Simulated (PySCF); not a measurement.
Zero-point energy (kcal/mol) of eight halogen compounds: PBE-D3(BJ) beside PBE0-D3(BJ), computed with PySCF for isolated molecules in the bases named; differences from unrounded values. The eight are the first of their class met in an unordered collection, after screening for sound electronic states; none was chosen by its value. Each level has its own optimised geometry.

| molecule | basis | PBE0-D3(BJ) | PBE-D3(BJ) | difference |
|---|---|---|---|---|
| 1-chlorobutane (C4H9Cl), SMILES C(CCC)Cl | def2-SVP | 77.81 | 75.31 | -2.50 |
| C4H9F, SMILES CC(C)(C)F | def2-SVP | 77.54 | 75.03 | -2.50 |
| 1-chlorocyclobutene (C₄H₅Cl), SMILES C1C=C(C1)Cl | def2-SVP | 49.05 | 47.32 | -1.73 |
| C6H3Cl, SMILES C#C/C=C(/Cl)C#C | def2-SVP | 38.97 | 37.42 | -1.55 |
| C₄H₆F₂, SMILES C/C=C/C(F)F | def2-SVP | 59.09 | 56.92 | -2.17 |
| 3,3-difluoropent-1-en-4-yne (C5H4F2), SMILES FC(F)(C#C)C=C | def2-SVP | 46.70 | 44.85 | -1.85 |
| SeBr2, SMILES Br[Se]Br | def2-SVP | 1.01 | 0.94 | -0.07 |
| C4H5F, SMILES F[C@H]1C=CC1 | def2-SVP | 50.00 | 48.15 | -1.85 |

PBE-D3(BJ) lies below PBE0-D3(BJ) in 8 and above it in 0 of the eight; the mean signed difference is -1.78 and the largest -2.50 kcal/mol.
